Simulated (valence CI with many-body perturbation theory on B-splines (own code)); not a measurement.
E1 line list for Sg XXVI

Method: configuration interaction combined with many-body perturbation theory (CI+MBPT): three valence electrons over a frozen Dirac-Fock core [Xe] 4f14 5d10, radial functions for each j: 8 s, 8 p, 9 d, 9 f, 6 g, 3 h, 2 i, with the one-electron correlation potential Σ1 (screened to all orders), the two-electron term Σ2, the three-electron term Σ3, Breit, model QED; selected single and double excitations, second order for the rest (own B-spline code, finite nucleus).

No measured levels were compared; by estimate terms of the open shell hold to a few per cent of their energy, and close levels can change places; configurations with another count of f electrons can be misplaced by thousands of cm⁻¹. Core correlation moves these levels by up to 13000 cm⁻¹, and in measured spectra 5 to 20 % of such shifts remained as error; rates that hang on mixing are uncertain with them. The start configuration was taken from a lighter ion of the sequence.

Lines 101 to 150 of 222 in falling wavelength, among levels below 194420 cm⁻¹, chosen from the strongest by gf and those to the six lowest levels. Wavelengths and rates use the calculated energies, so an error of 2000 cm⁻¹ moves a line at 148.9 nm by 3 % and its rate by three times that or more. Electric multipoles are in the length gauge, E1 and E2 with the static RPA response of the core. Weak lines are less certain than strong ones. Lines between different terms over intervals too small for the method are left out, as are lines whose strength nearly cancels. Where a level lies close to another of its J and parity, the split of strength between their lines is uncertain. The highest levels of a list are the least certain.

Levels are named by their leading jj configuration (3d3/2^4 stands for four electrons in 3d with j = 3/2), which in mixed levels can hold well under half, so a name can repeat and another be missing. Letters in brackets count levels of one name in rising energy.

| λ vac (nm) | Upper | Lower | A (s⁻¹) | S (a.u.) with core polarisation | S without |
| --- | --- | --- | --- | --- | --- |
| 148.9 | (5f5/2 5f7/2 6s) J=7/2 [b] | (5f5/2 6s^2) J=5/2 | 1.53e+04 | 1.99e-04 | 2.94e-04 |
| 147.9 | (5f5/2 5f7/2^2) J=9/2 [a] | (5f5/2 5f7/2 6s) J=7/2 [b] | 3.92e+03 | 6.26e-05 | 9.49e-05 |
| 147.8 | (5f5/2 5f7/2^2) J=9/2 [b] | (5f5/2 5f7/2 6s) J=11/2 [b] | 6.04e+03 | 9.62e-05 | 1.40e-04 |
| 146.7 | (5f5/2 5f7/2^2) J=5/2 [a] | (5f5/2 5f7/2 6s) J=5/2 [b] | 6.16e+03 | 5.76e-05 | 8.31e-05 |
| 146.6 | (5f5/2^3) J=5/2 | (5f5/2^2 6s) J=7/2 | 1.20e+03 | 1.12e-05 | 1.50e-05 |
| 145.1 | (5f5/2^2 5f7/2) J=5/2 [a] | (5f5/2^2 6s) J=5/2 | 3.66e+04 | 3.31e-04 | 4.83e-04 |
| 145.0 | (5f7/2^2 6s) J=7/2 | (5f7/2 6s^2) J=7/2 | 8.76e+03 | 1.05e-04 | 1.46e-04 |
| 144.7 | (5f5/2^2 5f7/2) J=3/2 [a] | (5f5/2^2 6s) J=5/2 | 1.00e+04 | 5.98e-05 | 8.74e-05 |
| 144.6 | (5f5/2^2 5f7/2) J=9/2 [b] | (5f5/2 5f7/2 6s) J=11/2 [a] | 3.12e+04 | 4.66e-04 | 6.92e-04 |
| 144.3 | (5f7/2^2 6s) J=9/2 | (5f5/2^3) J=9/2 | 1.13e+03 | 1.67e-05 | 2.49e-05 |
| 142.4 | (5f5/2 5f7/2^2) J=7/2 [a] | (5f5/2 5f7/2 6s) J=7/2 [b] | 5.50e+03 | 6.27e-05 | 9.71e-05 |
| 140.8 | (5f5/2^2 5f7/2) J=7/2 [a] | (5f5/2^2 6s) J=5/2 | 1.63e+03 | 1.79e-05 | 2.69e-05 |
| 140.6 | (5f5/2 5f7/2^2) J=11/2 [b] | (5f5/2 5f7/2 6s) J=11/2 [b] | 1.80e+04 | 2.96e-04 | 4.32e-04 |
| 140.1 | (5f7/2^3) J=15/2 | (5f7/2^2 6s) J=13/2 | 1.49e+04 | 3.24e-04 | 4.75e-04 |
| 139.2 | (5f5/2 5f7/2^2) J=9/2 [a] | (5f5/2 5f7/2 6s) J=9/2 [b] | 4.41e+03 | 5.87e-05 | 9.22e-05 |
| 137.0 | (5f5/2 5f7/2^2) J=7/2 [a] | (5f5/2 5f7/2 6s) J=5/2 [a] | 3.00e+04 | 3.04e-04 | 4.52e-04 |
| 137.0 | (5f5/2 5f7/2^2) J=9/2 [c] | (5f7/2^2 6s) J=9/2 | 6.60e+04 | 8.38e-04 | 1.26e-03 |
| 135.8 | (5f5/2^2 5f7/2) J=9/2 [a] | (5f5/2^2 6s) J=9/2 | 3.31e+03 | 4.09e-05 | 6.26e-05 |
| 133.4 | (5f5/2 5f7/2^2) J=13/2 [b] | (5f5/2 5f7/2 6s) J=11/2 [b] | 9.44e+04 | 1.55e-03 | 2.28e-03 |
| 132.9 | (5f5/2^2 5f7/2) J=5/2 [a] | (5f5/2^2 6s) J=3/2 | 4.43e+03 | 3.08e-05 | 4.67e-05 |
| 132.5 | (5f5/2^2 5f7/2) J=3/2 [a] | (5f5/2^2 6s) J=3/2 | 2.07e+03 | 9.50e-06 | 1.27e-05 |
| 132.5 | (5f5/2 5f7/2^2) J=7/2 [b] | (5f7/2^2 6s) J=9/2 | 7.91e+04 | 7.26e-04 | 1.08e-03 |
| 132.1 | (5f7/2^3) J=9/2 | (5f7/2^2 6s) J=11/2 | 4.13e+03 | 4.70e-05 | 7.48e-05 |
| 130.8 | (5f5/2 5f7/2^2) J=11/2 [a] | (5f5/2 5f7/2 6s) J=9/2 [b] | 1.17e+04 | 1.55e-04 | 2.29e-04 |
| 130.6 | (5f5/2 5f7/2^2) J=5/2 [b] | (5f5/2 5f7/2 6s) J=3/2 [b] | 4.18e+04 | 2.76e-04 | 4.06e-04 |
| 130.1 | (5f5/2 5f7/2^2) J=3/2 [a] | (5f5/2 5f7/2 6s) J=5/2 [a] | 1.23e+04 | 5.34e-05 | 7.92e-05 |
| 125.6 | (5f7/2^2 6s) J=7/2 | (5f5/2^3) J=9/2 | 2.18e+01 | 1.71e-07 | 2.63e-07 |
| 124.8 | (5f5/2^2 5f7/2) J=7/2 [b] | (5f5/2^2 6s) J=5/2 | 1.29e+04 | 9.91e-05 | 1.41e-04 |
| 124.8 | (5f7/2^2 6s) J=11/2 | (5f5/2^3) J=9/2 | 1.59e+02 | 1.83e-06 | 2.89e-06 |
| 124.6 | (5f5/2 5f7/2 6s) J=3/2 [a] | (5f5/2 6s^2) J=5/2 | 4.89e+04 | 1.87e-04 | 2.79e-04 |
| 124.5 | (5f5/2 5f7/2 6s) J=5/2 [b] | (5f5/2 6s^2) J=5/2 | 1.62e+03 | 9.28e-06 | 1.18e-05 |
| 124.0 | (5f5/2 5f7/2^2) J=3/2 [b] | (5f5/2 5f7/2 6s) J=5/2 [b] | 5.57e+04 | 2.09e-04 | 3.14e-04 |
| 123.9 | (5f7/2^2 6s) J=5/2 | (5f7/2 6s^2) J=7/2 | 4.36e+04 | 2.46e-04 | 3.67e-04 |
| 123.7 | (5f5/2 5f7/2^2) J=11/2 [b] | (5f5/2 5f7/2 6s) J=13/2 | 6.26e+03 | 7.02e-05 | 9.94e-05 |
| 123.4 | (5f5/2 5f7/2^2) J=9/2 [a] | (5f5/2 5f7/2 6s) J=9/2 [a] | 7.59e+03 | 7.05e-05 | 1.02e-04 |
| 123.0 | (5f5/2 5f7/2^2) J=5/2 [a] | (5f5/2 5f7/2 6s) J=7/2 [b] | 1.16e+04 | 6.38e-05 | 9.36e-05 |
| 122.2 | (5f5/2 5f7/2^2) J=7/2 [a] | (5f5/2 5f7/2 6s) J=7/2 [a] | 1.09e+04 | 7.84e-05 | 1.12e-04 |
| 122.1 | (5f5/2^2 5f7/2) J=9/2 [a] | (5f5/2^2 6s) J=7/2 | 5.05e+03 | 4.54e-05 | 6.62e-05 |
| 120.4 | (5f5/2^2 5f7/2) J=7/2 [a] | (5f5/2^2 6s) J=9/2 | 7.08e+00 | 4.88e-08 | 2.03e-07 |
| 119.8 | (5f5/2^2 5f7/2) J=7/2 [c] | (5f5/2 5f7/2 6s) J=7/2 [b] | 1.70e+04 | 1.16e-04 | 1.69e-04 |
| 119.6 | (5f5/2 5f7/2^2) J=7/2 [a] | (5f5/2 5f7/2 6s) J=9/2 [a] | 1.07e+04 | 7.25e-05 | 1.10e-04 |
| 119.3 | (5f5/2 5f7/2^2) J=9/2 [b] | (5f5/2 5f7/2 6s) J=7/2 [b] | 1.36e+04 | 1.14e-04 | 1.64e-04 |
| 118.9 | (5f5/2 5f7/2^2) J=5/2 [a] | (5f5/2 5f7/2 6s) J=5/2 [a] | 1.20e+04 | 5.95e-05 | 8.49e-05 |
| 115.9 | (5f5/2^2 5f7/2) J=7/2 [c] | (5f5/2 5f7/2 6s) J=5/2 [a] | 1.87e+04 | 1.15e-04 | 1.68e-04 |
| 115.7 | (5f5/2 5f7/2^2) J=5/2 [b] | (5f5/2 5f7/2 6s) J=5/2 [b] | 9.02e+03 | 4.14e-05 | 6.13e-05 |
| 115.6 | (5f5/2 5f7/2^2) J=5/2 [b] | (5f5/2 5f7/2 6s) J=3/2 [a] | 2.26e+04 | 1.03e-04 | 1.56e-04 |
| 114.1 | (5f5/2^2 5f7/2) J=7/2 [c] | (5f5/2 5f7/2 6s) J=9/2 [b] | 6.97e+04 | 4.09e-04 | 6.02e-04 |
| 113.6 | (5f5/2 5f7/2^2) J=9/2 [b] | (5f5/2 5f7/2 6s) J=9/2 [b] | 5.71e+04 | 4.14e-04 | 6.08e-04 |
| 113.2 | (5f5/2^2 5f7/2) J=3/2 [b] | (5f5/2^2 6s) J=5/2 | 1.17e+05 | 3.35e-04 | 5.00e-04 |
| 113.1 | (5f5/2^2 5f7/2) J=5/2 [b] | (5f5/2^2 6s) J=5/2 | 1.52e+01 | 6.52e-08 | 5.53e-08 |

The run behind this took 3 min (wall time) on one thread of Arm Neoverse V1. The host was shared with other jobs, which can slow a run.
